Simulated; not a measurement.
Born–Oppenheimer molecular dynamics of H₇N₃Si (11 atoms, charge 0, multiplicity 1). It goes on from the last frame of an earlier run, with new velocities.

Method: RKS PBE-D4/STO-3G.

| Quantity | Value |
| --- | --- |
| ensemble | NVT, Langevin thermostat |
| time step | 0.5 fs |
| steps asked | 250 |
| set temperature | 3000 K |
| friction | 0.05 /fs |
| seed | 28215 |

Frames 0.5 fs apart, positions in Å, forces in eV/Å.

Velocities at 35 fs (Å/ps):

```
Si 10.97 -5.02 -1.99
H -38.47 51.17 36.34
N 7.89 -0.66 -11.37
H -41.11 20.68 13.76
H 23.92 17.41 105.81
N 4.60 13.21 -30.44
H -69.19 -19.08 -19.95
H -35.12 -5.85 11.94
N -7.96 7.04 -15.11
H -9.40 42.15 62.06
H -15.63 -12.86 -24.53
```

```xyz
11
Properties=species:S:1:pos:R:3:forces:R:3 time_fs=35 energy_less_start_eV=4.123 T=2228
Si 0.181 0.334 -0.137 -2.72 -6.37 -0.46
H 0.034 0.339 1.373 0.71 0.56 -1.13
N 1.947 -0.011 -0.685 0.38 -0.72 -3.51
H 2.224 -0.873 -0.115 -0.32 -0.03 0.52
H 2.038 -0.570 -1.783 -1.18 2.25 3.73
N -1.218 1.251 -0.871 1.77 -2.04 2.60
H -1.685 0.614 -1.632 1.36 2.34 -0.14
H -0.730 2.184 -0.928 -1.45 0.69 -2.34
N -0.621 -1.851 -0.742 -2.02 5.02 -2.70
H -1.745 -1.814 -0.586 1.02 -0.23 1.91
H -1.027 -1.321 -1.778 2.45 -1.47 1.53
11
Properties=species:S:1:pos:R:3:forces:R:3 time_fs=35.5 energy_less_start_eV=3.949 T=2386
Si 0.185 0.331 -0.139 -3.06 -6.05 -0.39
H 0.016 0.363 1.395 0.82 0.48 -1.59
N 1.952 -0.012 -0.692 0.22 -0.44 -2.34
H 2.205 -0.868 -0.105 -0.18 0.01 0.57
H 2.045 -0.558 -1.726 -1.18 1.87 2.63
N -1.216 1.257 -0.887 1.32 -3.54 2.32
H -1.718 0.610 -1.644 1.71 2.76 0.39
H -0.750 2.178 -0.921 -1.10 1.58 -2.41
N -0.625 -1.846 -0.749 -2.02 5.00 -2.49
H -1.743 -1.790 -0.556 1.14 -0.23 1.70
H -1.033 -1.330 -1.786 2.34 -1.44 1.61
11
Properties=species:S:1:pos:R:3:forces:R:3 time_fs=36 energy_less_start_eV=3.860 T=2617
Si 0.188 0.329 -0.141 -3.31 -5.76 -0.25
H -0.005 0.387 1.422 0.92 0.39 -2.07
N 1.958 -0.013 -0.700 0.02 -0.09 -0.25
H 2.190 -0.871 -0.091 -0.15 0.40 0.37
H 2.044 -0.546 -1.664 -1.09 1.08 0.83
N -1.214 1.264 -0.902 0.86 -5.14 2.09
H -1.747 0.615 -1.657 1.96 3.02 0.78
H -0.773 2.170 -0.913 -0.66 2.75 -2.40
N -0.629 -1.841 -0.756 -1.81 4.96 -2.26
H -1.733 -1.766 -0.520 1.06 -0.23 1.50
H -1.038 -1.340 -1.792 2.19 -1.38 1.65
11
Properties=species:S:1:pos:R:3:forces:R:3 time_fs=36.5 energy_less_start_eV=3.962 T=2460
Si 0.188 0.327 -0.143 -3.49 -5.46 -0.14
H -0.024 0.413 1.452 1.02 0.28 -2.52
N 1.964 -0.014 -0.709 -0.23 0.59 2.55
H 2.176 -0.880 -0.083 -0.14 0.88 0.17
H 2.041 -0.539 -1.603 -0.95 -0.12 -1.67
N -1.214 1.270 -0.917 0.52 -6.62 1.86
H -1.775 0.628 -1.667 2.11 3.15 1.06
H -0.801 2.166 -0.904 -0.27 3.93 -2.27
N -0.632 -1.837 -0.764 -1.70 4.92 -1.92
H -1.725 -1.746 -0.481 1.17 -0.22 1.17
H -1.035 -1.348 -1.798 1.97 -1.33 1.71
11
Properties=species:S:1:pos:R:3:forces:R:3 time_fs=37 energy_less_start_eV=4.126 T=2105
Si 0.187 0.323 -0.144 -3.64 -5.11 -0.15
H -0.040 0.444 1.477 1.09 0.16 -2.86
N 1.969 -0.016 -0.718 -0.48 1.57 5.34
H 2.165 -0.890 -0.077 -0.11 1.28 0.00
H 2.038 -0.536 -1.558 -0.82 -1.52 -4.20
N -1.213 1.274 -0.932 0.65 -7.11 1.63
H -1.800 0.649 -1.678 2.18 3.14 1.24
H -0.833 2.178 -0.892 -0.28 4.22 -2.03
N -0.634 -1.834 -0.774 -1.77 4.83 -1.29
H -1.725 -1.728 -0.442 1.54 -0.24 0.71
H -1.022 -1.355 -1.798 1.65 -1.22 1.61
11
Properties=species:S:1:pos:R:3:forces:R:3 time_fs=37.5 energy_less_start_eV=4.217 T=2116
Si 0.188 0.319 -0.144 -3.79 -4.73 -0.23
H -0.051 0.476 1.500 1.14 0.05 -3.11
N 1.974 -0.019 -0.725 -0.70 2.62 7.22
H 2.155 -0.889 -0.071 -0.01 1.34 -0.01
H 2.031 -0.540 -1.530 -0.75 -2.67 -6.01
N -1.212 1.277 -0.945 1.16 -6.65 1.52
H -1.825 0.678 -1.684 2.17 2.99 1.31
H -0.869 2.201 -0.878 -0.60 3.69 -1.77
N -0.636 -1.832 -0.781 -1.85 4.72 -0.48
H -1.724 -1.708 -0.393 1.96 -0.28 0.15
H -1.009 -1.363 -1.792 1.27 -1.05 1.42
11
Properties=species:S:1:pos:R:3:forces:R:3 time_fs=38 energy_less_start_eV=4.182 T=2147
Si 0.189 0.315 -0.143 -3.94 -4.35 -0.35
H -0.051 0.504 1.520 1.14 -0.06 -3.30
N 1.979 -0.023 -0.730 -0.84 3.39 7.82
H 2.144 -0.881 -0.071 0.14 1.10 0.18
H 2.021 -0.550 -1.518 -0.78 -3.24 -6.77
N -1.212 1.279 -0.957 1.88 -5.41 1.61
H -1.850 0.716 -1.684 2.04 2.65 1.23
H -0.907 2.233 -0.866 -0.99 2.54 -1.56
N -0.640 -1.829 -0.785 -1.81 4.58 0.31
H -1.721 -1.692 -0.336 2.31 -0.31 -0.50
H -0.995 -1.371 -1.790 0.85 -0.90 1.33
11
Properties=species:S:1:pos:R:3:forces:R:3 time_fs=38.5 energy_less_start_eV=3.977 T=2217
Si 0.190 0.309 -0.141 -4.08 -3.99 -0.55
H -0.048 0.529 1.528 1.12 -0.15 -3.37
N 1.984 -0.025 -0.733 -0.83 3.39 7.16
H 2.138 -0.874 -0.069 0.25 0.85 0.30
H 2.007 -0.565 -1.523 -0.88 -3.03 -6.23
N -1.214 1.280 -0.967 2.73 -3.49 2.00
H -1.869 0.765 -1.681 1.71 2.10 0.91
H -0.948 2.273 -0.854 -1.34 0.94 -1.42
N -0.643 -1.828 -0.790 -1.67 4.37 1.25
H -1.717 -1.674 -0.282 2.59 -0.36 -1.13
H -0.979 -1.385 -1.788 0.41 -0.64 1.09
11
Properties=species:S:1:pos:R:3:forces:R:3 time_fs=39 energy_less_start_eV=3.717 T=2531
Si 0.190 0.303 -0.139 -4.21 -3.64 -0.85
H -0.050 0.553 1.519 1.11 -0.23 -3.31
N 1.990 -0.028 -0.735 -0.87 3.06 5.64
H 2.137 -0.859 -0.065 0.36 0.43 0.43
H 1.990 -0.580 -1.542 -0.95 -2.32 -4.85
N -1.217 1.281 -0.977 3.56 -1.64 2.60
H -1.884 0.818 -1.676 1.17 1.42 0.37
H -0.991 2.310 -0.843 -1.46 -0.46 -1.32
N -0.647 -1.826 -0.794 -1.33 4.06 2.33
H -1.706 -1.655 -0.231 2.70 -0.41 -1.70
H -0.962 -1.405 -1.782 -0.08 -0.28 0.64
11
Properties=species:S:1:pos:R:3:forces:R:3 time_fs=39.5 energy_less_start_eV=3.496 T=2786
Si 0.188 0.296 -0.137 -4.32 -3.30 -1.17
H -0.057 0.582 1.501 1.11 -0.32 -3.18
N 1.996 -0.031 -0.738 -1.03 2.63 3.44
H 2.139 -0.838 -0.062 0.48 -0.20 0.66
H 1.965 -0.598 -1.575 -0.90 -1.30 -2.90
N -1.222 1.281 -0.986 4.23 -0.12 3.24
H -1.898 0.871 -1.673 0.59 0.77 -0.20
H -1.033 2.340 -0.834 -1.40 -1.52 -1.24
N -0.651 -1.823 -0.798 -0.63 3.63 3.56
H -1.677 -1.640 -0.180 2.52 -0.44 -2.17
H -0.945 -1.427 -1.771 -0.64 0.17 -0.04
11
Properties=species:S:1:pos:R:3:forces:R:3 time_fs=40 energy_less_start_eV=3.406 T=2942
Si 0.187 0.290 -0.135 -4.35 -3.02 -1.54
H -0.059 0.609 1.475 1.08 -0.39 -2.97
N 2.004 -0.034 -0.742 -1.33 2.14 1.12
H 2.142 -0.821 -0.060 0.57 -0.82 0.85
H 1.933 -0.618 -1.617 -0.70 -0.23 -0.81
N -1.226 1.281 -0.993 4.69 1.10 3.76
H -1.916 0.922 -1.670 0.08 0.21 -0.70
H -1.073 2.366 -0.827 -1.24 -2.36 -1.15
N -0.653 -1.820 -0.802 0.34 3.07 5.06
H -1.632 -1.627 -0.134 2.12 -0.46 -2.53
H -0.929 -1.454 -1.755 -1.27 0.76 -1.09
11
Properties=species:S:1:pos:R:3:forces:R:3 time_fs=40.5 energy_less_start_eV=3.488 T=3024
Si 0.186 0.285 -0.133 -4.32 -2.79 -2.02
H -0.057 0.637 1.439 1.03 -0.43 -2.63
N 2.011 -0.036 -0.746 -1.66 1.63 -0.67
H 2.152 -0.812 -0.058 0.56 -1.18 0.85
H 1.895 -0.639 -1.662 -0.37 0.61 0.92
N -1.230 1.283 -0.999 5.00 2.09 4.18
H -1.936 0.975 -1.665 -0.38 -0.28 -1.15
H -1.110 2.391 -0.827 -0.99 -3.02 -1.02
N -0.654 -1.818 -0.806 1.36 2.52 6.61
H -1.580 -1.613 -0.093 1.65 -0.50 -2.79
H -0.917 -1.484 -1.741 -1.90 1.34 -2.26
```

Of the whole run (125 fs, mean temperature of the second half 3437 K): The mean temperature of the second half is 15 % above the set value. A run of 0.12 ps of so small a system gives no equilibrium averages. Limits of this set-up: minimal basis.

Time of the run: 3 min on 1 thread of AMD EPYC 9R45 96-Core Processor (Zen 5), on a shared host, peak memory 0.11 GiB.
